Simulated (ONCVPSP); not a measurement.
## Configuration tests for indium (In) (ONCV)

- Element: In (Z = 49)
- Generator: ONCVPSP 4.0.1
- Type: optimised norm-conserving Vanderbilt (ONCV)
- Functional: PBEsol
- Relativity: scalar-relativistic
- Frozen core: [Kr]
- Valence charge: 13
- Reference configuration: 4d10 5s2 5p1
- Partial waves: 5s: rc 1.75 bohr, ncon 5, nbas 9, qcut 2.9 1/bohr, 2 projectors, debl 0.7 Ha; 5p: rc 2.75 bohr, ncon 5, nbas 9, qcut 3.3 1/bohr, 1 projector; 4d: rc 1.15 bohr, ncon 4, nbas 8, qcut 7.6 1/bohr, 2 projectors, debl 0.4 Ha
- Local potential: polynomial inside 0.75 bohr (lpopt 5, dvloc0 2 Ha)
- Core correction: Teter function, fcfact 4, rcfact 1.1

In the d channel the program set the typed energies aside and used -0.683, 0.250 Ha.

Energies are relative to the spin-unpolarised reference configuration 4d10 5s2 5p1; without spin polarisation the order of configurations can differ from experiment. Not all tests gave a result: 1 of 4 tests not solved or not reliable.

```json
{"valence configuration": "4d10 5s2 5p0", "charge": "+1", "ΔE all-electron (eV)": "5.361", "error AE − PS (meV)": "-2.6"}
{"valence configuration": "4d10 5s1 5p0", "charge": "+2", "ΔE all-electron (eV)": "24.640", "error AE − PS (meV)": "-7.2"}
{"valence configuration": "4d10 5s2 5p0.5", "charge": "+0.5", "ΔE all-electron (eV)": "1.941", "error AE − PS (meV)": "-0.5"}
```

Levels in the configuration 4d10 5s2 5p0.5:

```json
{"level": "4d", "all-electron (eV)": "-22.097", "pseudo (eV)": "-22.081"}
{"level": "5s", "all-electron (eV)": "-11.453", "pseudo (eV)": "-11.453"}
{"level": "5p", "all-electron (eV)": "-5.310", "pseudo (eV)": "-5.311"}
```

Note: ghosts flagged at negative energy: s at -105.6 eV, p at -231.9 eV; GHOST(+) flagged for s at 105.4 eV. A true bound ghost makes a file unfit for plane-wave use.

The ONCVPSP run behind this took 3.5 s on one thread (processor not recorded).
